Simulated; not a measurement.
Mulliken charges of `N=[C](N)[GeH3]` from PBE/def2-TZVPP (PBE0-D4/def2-TZVP geometry).

| atom | x (Å) | y (Å) | z (Å) | charge (e) |
| --- | --- | --- | --- | --- |
| N1 | -1.457 | 0.897 | -0.191 | -0.288 |
| C2 | -0.268 | 0.450 | -0.122 | 0.012 |
| N3 | 0.892 | 1.139 | -0.355 | -0.245 |
| Ge4 | -0.088 | -1.417 | 0.492 | 0.126 |
| H5 | -1.488 | 1.876 | -0.488 | 0.110 |
| H6 | 0.838 | 2.049 | -0.787 | 0.147 |
| H7 | 1.747 | 0.633 | -0.497 | 0.167 |
| H8 | -1.093 | -2.290 | -0.264 | 0.003 |
| H9 | -0.348 | -1.478 | 2.002 | -0.002 |
| H10 | 1.348 | -1.911 | 0.213 | -0.030 |

Problem. By hand: the dipole of these point charges (1 e Å = 4.8032 D).

Solution. Σ q r = (0.395, -0.044, -0.061) e Å, of length 0.402 e Å = 1.93 D.

Problem. How does the dipole of the full density compare? (Best estimate.)

Solution. The calculation gave: (0.581, 0.231, -0.211) e Å, 3.17 D; the point charges give 0.61 times that, at 29° from its direction.

Point charges leave out the atoms' own dipoles, such as those of lone pairs, and Mulliken's split depends on the basis, so the two needn't agree.

Wall times of runs on this molecule (10 atoms): PBE0-D4/def2-TZVPP single point, 2.6 s; PBE0-D4/def2-TZVP relaxation, 34 s. They ran on 4 threads of Arm Neoverse V1. The hosts were shared, so the times are rough. The program was a development build.
